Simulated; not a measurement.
The gradient vanishes at this geometry of [HfF4]+.

```xyz
5

Hf     0.0000    -0.0001     0.0000
F      1.2704     0.8527    -1.1797
F      0.9895    -1.1693     1.1777
F     -1.2842    -0.9338    -1.1009
F     -0.9757     1.2506     1.1029
```
Charge +1, spin multiplicity 2.

Problem. Minimum or saddle, according to PBE/def2-TZVP with def2 ECPs, unrestricted?

Solution. Minimum. Harmonic wavenumbers (cm⁻¹): 86, 86, 109, 118, 127, 402, 403, 416, 621. No other multiplicity that converged ends lower. At this point <S²> = 0.75. Spin–orbit coupling is left out, which matters for heavy atoms.
